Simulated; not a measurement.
Input (CCSD(T)/aug-cc-pVDZ):

Input:
```yaml
crystal:
  periodic: [false, false, false]
  atoms:
    - {symbol: C, position_ang: [0.05376432, -0.05495473, 0.69375621]}
    - {symbol: F, position_ang: [0.56897243, 0.96305033, -0.20189947]}
    - {symbol: F, position_ang: [-0.60481531, -0.92641384, -0.26060467]}
basis:
  gaussian:
    orbitals: aug-cc-pVDZ
total_charge: -1
magnetization: {spin_polarized: true, initial_magnetization: 1}
correlation: {method: ccsd_t, electrons: outside_noble_gas}
output: {forces: true}
```

Output:

```
Functional definition: HF
integrals: 0.07 GiB planned
658 factors; integrals over basis functions are off by at most 6.7e-4 eV
mean field: 0.14 GiB planned
mean field evaluation 1: about -6437.1523 eV, gradient 2.1e1 eV
mean field evaluation 2: about -6437.1538 eV, gradient 2.1e1 eV
mean field evaluation 4: about -6440.1070 eV, gradient 3.2e0 eV
mean field evaluation 8: about -6440.4868 eV, gradient 1.3e-1 eV
mean field evaluation 16: about -6440.1046 eV, gradient 3.2e0 eV
mean field evaluation 32: about -6439.3525 eV, gradient 5.7e0 eV
mean field evaluation 64: about -6437.2513 eV, gradient 1.3e-3 eV
mean field evaluation 96: about -6437.1451 eV, gradient 2.2e-1 eV
mean field -6440.48691769 eV, -236.6835287064 hartree, gradient 1.8e-6 eV, S^2 0.770707; 3 other end points of the search recorded, 0 dependent functions left out
determinant -6440.48691769 eV, -236.6835287064 hartree, with singles and doubles -6455.39039003 eV, -237.2312212129 hartree
determinant -6437.31023416 eV, -236.5667877399 hartree, with singles and doubles -6452.53740688 eV, -237.1263760158 hartree
determinant -6437.25134619 eV, -236.5646236469 hartree, with singles and doubles -6452.50940855 eV, -237.1253470964 hartree
3 core orbitals not correlated
reference -6440.48691769 eV, -236.6835287064 hartree; 10, 9 occupied and 56, 57 virtual orbitals, 658 factors
densities: 0.45 GiB planned
second order -14.55227204 eV of doubles, -0.00000000 eV of singles
coupled cluster: 0.34 GiB planned
cycle   1  -14.90656838 eV  change   -3.1e-3 eV  update   1.9e-3
cycle   2  -14.90607926 eV  change    4.9e-4 eV  update   1.4e-3
cycle   3  -14.90591340 eV  change    1.7e-4 eV  update   9.0e-4
cycle   4  -14.90640648 eV  change   -4.9e-4 eV  update   2.5e-4
cycle   5  -14.90673067 eV  change   -3.2e-4 eV  update   9.8e-5
cycle   6  -14.90679910 eV  change   -6.8e-5 eV  update   3.3e-5
cycle   7  -14.90682448 eV  change   -2.5e-5 eV  update   1.8e-5
cycle   8  -14.90680679 eV  change    1.8e-5 eV  update   8.0e-6
cycle   9  -14.90679084 eV  change    1.6e-5 eV  update   2.9e-6
cycle  10  -14.90679306 eV  change   -2.2e-6 eV  update   1.1e-6
perturbative correction -0.45734316 eV, -0.0168070512 hartree
the calculation of the forces begins
Total energy: -6455.85105392 eV, -237.2481502985 hartree
Atom 0 at     0.053764    -0.054955     0.693756 Å, force     0.056847    -0.058106     0.733537 eV/Å
Atom 1 at     0.568972     0.963050    -0.201899 Å, force     0.181242     0.366555    -0.356282 eV/Å
Atom 2 at    -0.604815    -0.926414    -0.260605 Å, force    -0.238090    -0.308450    -0.377254 eV/Å
Dipole moment:    -0.033504     0.034246    -0.432328 e Å
```
